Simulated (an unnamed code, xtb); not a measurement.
## Two isomers of C3H11GaOSi

Structure X: `CC[CH2][GaH][O][SiH3]`, a singlet. Structure Y: `C[CH2][GaH][O][SiH2]C`, a singlet. Both are isolated molecules in the gas phase, relaxed with PBE0-D3(BJ)/def2-SVP, each in the lowest conformer that the search found.

Task: Estimate E(Y) − E(X) at the level CCSD(T)/def2-SVP + ΔMP2/def2-TZVPP.

Result: Calculated at CCSD(T)/def2-SVP + ΔMP2/def2-TZVPP: E(Y) − E(X) = −0.412 eV, so structure Y lies lower.

How the difference moves with the method:

```
                             level              geometry  E(Y) − E(X) (eV)  departure from the last row (eV)  job, with rough time for the two
              PBE0-D3(BJ)/def2-SVP  PBE0-D3(BJ)/def2-SVP              −0.398                            +0.014             optimisation, 4.4 min
                       HF/def2-SVP  PBE0-D3(BJ)/def2-SVP              −0.396                            +0.016           part of the CCSD(T) run
                      MP2/def2-SVP  PBE0-D3(BJ)/def2-SVP              −0.341                            +0.071           part of the CCSD(T) run
                  CCSD(T)/def2-SVP  PBE0-D3(BJ)/def2-SVP              −0.318                            +0.094                      single point
CCSD(T)/def2-SVP + ΔMP2/def2-TZVPP  PBE0-D3(BJ)/def2-SVP              −0.412                                               single point, 2.3 min
```

As drawn, Y has 1 C–Si, 1 C–H in place of 1 C–C, 1 Si–H.

The levels shown agree on the order. The largest departure from CCSD(T)/def2-SVP + ΔMP2/def2-TZVPP is that of CCSD(T)/def2-SVP, 0.094 eV. A small imaginary or near-zero mode remains, so no thermal terms are given. Levels run at GFN2-xTB geometries aren't shown. The last row adds to CCSD(T) the change of the MP2 difference between the two basis sets, here −0.094 eV.

The correlated steps freeze 18 core orbitals; the filled d shell of Ga is correlated, in a basis made for valence electrons. Programs: unnamed code, xtb 6.7.1; the last row on 4 threads of Arm Neoverse V1 on a shared host.

Wall time of the runs with 17 atoms in the input: unnamed code (10 runs), 0.36 s to 3 min each. They ran on 4 threads of Arm Neoverse V1. The machines were shared, and the unnamed code was a development build.
